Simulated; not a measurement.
Results of a calculation; reference values are marked as such.
Task: Ac XIII, configuration [Xe] 4f14 5d9. Level of theory: Dirac Kohn-Sham, PBE, spin-unpolarised, spherical densities, point nucleus; open shells fill j = l - 1/2 first (a radial shooting solver on a logarithmic mesh with Libxc functionals).

Spin-orbit splittings of the eigenvalues, e(l+1/2) - e(l-1/2), with zeta = 2 splitting/(2l+1) and mean radii in bohr:

shell  occ.  splitting (eV)  zeta (eV)  <r> j=l-1/2  <r> j=l+1/2
2p        6            3252       2168      0.04832      0.05815
3p        6           742.7      495.1       0.1455       0.1632
3d       10           153.2      61.26       0.1410       0.1463
4p        6           190.5      127.0       0.3363       0.3720
4d       10               ?          ?       0.3704       0.3813
4f       14           8.932      2.552       0.3748       0.3802
5p        6           44.24      29.49       0.7383       0.8116
5d        9           6.880      2.752       0.9012       0.9243

Estimate the 4d splitting.

Result: 35.35 eV (zeta = 14.14 eV).

Timing: the run behind this took 0.18 s (wall time) on one thread (processor not recorded).
